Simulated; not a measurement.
Reactions of `[AlH2][SiH2]Cl`.

Gas-phase electronic energies from the program, PBE0-D4/def2-TZVP geometries. CCSD(T)/CBS is the MP2 limit (def2-TZVPP, def2-QZVPP) plus CCSD(T) − MP2 in def2-TZVPP, frozen cores. This one scheme is used for every species, atoms too. Functionals use def2-TZVPP. Open shells (•) are unrestricted, without spin–orbit coupling. Spin–orbit coupling would lower the free atoms: a little for Al, Cl, Si. Elements past krypton have def2 core potentials. For Sn outer-core shells are correlated without core-valence functions, so the limit isn't a true one: a few kJ/mol of doubt a bond, and 10 to 20 or more in all where bonds break to atoms. Each species was taken in one conformer, which may not be the lowest. Close contacts that the SMILES don't draw, and that count in the energies: O···B 1.68 Å in `BCO`.

```csv
reaction,CCSD/CBS(def2) (kcal/mol),ωB97M-V (kcal/mol),CCSD(T)/CBS(def2) (kcal/mol)
`[AlH2][SiH2]Cl` → Al• + Cl• + 4 H• + Si•,437.0,439.9,441.2
`[AlH2][SiH2]Cl` + `N[SiH2]S` → `N[SiH2][S][AlH2]` + `[SiH3]Cl`,-31.7,-32.7,-32.0
`[AlH2][SiH2]Cl` + `N[SiH2]F` → `F[SiH2][NH][AlH2]` + `[SiH3]Cl`,-25.9,-26.6,-25.9
`[AlH2][SiH2]Cl` + H₂O → `O[SiH2][AlH2]` + HCl,4.2,4.0,4.5
`[AlH2][SiH2]Cl` + `N[SiH2]F` → `F[SiH2]N[SiH2]Cl` + `[AlH3]`,-15.9,-17.0,-15.8
`[AlH2][SiH2]Cl` + `C=N` → `C=[N][AlH2]` + `[SiH3]Cl`,-19.5,-21.1,-19.4
`[AlH2][SiH2]Cl` + `N=C=CO` → `N=C=C[O][AlH2]` + `[SiH3]Cl`,-35.1,-35.8,-34.8
`[AlH2][SiH2]Cl` + `CC(N)=O` → `CC(=O)N[SiH2]Cl` + `[AlH3]`,-15.3,-16.6,-15.5
`[AlH2][SiH2]Cl` + `[SH][SnH3]` → `[AlH2][S][SnH3]` + `[SiH3]Cl`,-31.9,-32.2,-32.2
`[AlH2][SiH2]Cl` + `BCO` → `BCO[SiH2][AlH2]` + HCl,3.5,5.4,4.6
```

Largest T1 diagnostic: 0.018, for Al•.

Wall times of runs on species here (2 to 13 atoms): PBE0-D4/def2-TZVPP single point (21 runs), 0.2 to 5.5 s each on 2 to 4 threads, plus one NVIDIA H100 GPU for one of the runs; PBE0-D4/def2-TZVP vibrational analysis (19 runs), 0.8 s to 3.6 min each on 2 to 4 threads. They ran on various AMD EPYC and Arm Neoverse processors (where recorded). Some hosts and some GPUs were shared, so the times are rough. The program was a development build.
